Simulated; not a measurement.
**Insertion of a divalent centre (a silylene, a carbene or their kin)**

Start structure (CH₈OSi₂, closed shell), relaxed at PBE0-D4/def2-TZVP:

```csv
atom,x (Å),y (Å),z (Å)
Si1,-1.6525,-0.6550,0.3280
Si2,0.3220,-1.8245,-0.3300
H3,-1.2462,1.4101,-0.9983
O4,-0.9670,1.1674,-0.1093
C5,0.3669,1.6257,0.1626
H6,-1.1648,-0.4509,1.7547
H7,0.5415,-1.7376,-1.8094
H8,1.6402,-1.4596,0.2826
H9,0.1001,-3.2696,-0.0226
H10,0.5716,1.3468,1.1931
H11,1.0835,1.1372,-0.4994
H12,0.4047,2.7100,0.0482
```

The step: Si₂H₄ ([SiH][SiH3]) + CH₄O ([CH3][OH]) → CH₈OSi₂ ([CH3][O][SiH2][SiH3]); bonds formed: Si1–H3; dative contacts that become bonds: Si1–O4; bonds broken: H3–O4. Basis: def2-TZVPP and def2-QZVPP; cores frozen in the correlated methods. Extrapolation: Hartree–Fock as exp(−7.88 √X), correlation as X^−2.97. Energies below are by CCSD(T) at an estimated basis limit (MP2 extrapolated from triple and quadruple zeta, plus CCSD(T) − MP2 in triple zeta).

**Question.** What are the electronic barrier and the energy of the step, from the start structure to the end structure? (Judge from chemistry; the value comes from the calculation.)

**Answer.** Computed: Barrier 23.40 kcal/mol; step energy -52.95 kcal/mol (downhill); reverse barrier, their difference, 76.36 kcal/mol. Barrier and step energy count from the start structure, the reverse barrier from the end structure.

The saddle point: One imaginary mode of 1517i cm⁻¹.
```csv
pair,start (Å),saddle (Å),end (Å)
Si1–H3,2.49,1.63,1.49
Si1–O4,2.00,1.88,1.65
H3–O4,0.96,1.26,2.58
```

Zero-point energy (harmonic, PBE0-D4): ZPE is 54.09 kcal/mol at the start and 50.68 kcal/mol at the saddle, so the barrier goes from 23.40 to 20.00 kcal/mol.

The T1 diagnostic stays at or below 0.016. The restricted Hartree–Fock reference is unstable towards an unrestricted one at one or more of these structures.

Losses and insertions of silylenes and their heavier kin drive the gas-phase chemistry of silicon and germanium vapour deposition.

Labels in which every atom is bracketed show which atoms are joined, not bond orders.

For scale, one of the runs: CCSD(T)/def2-TZVPP, 258 basis functions (an equivalent command: `dft run in.yaml --threads 4`). Time: 100 s of wall clock on 4 CPU threads; the host was shared. Peak host memory: 5.6 GiB.
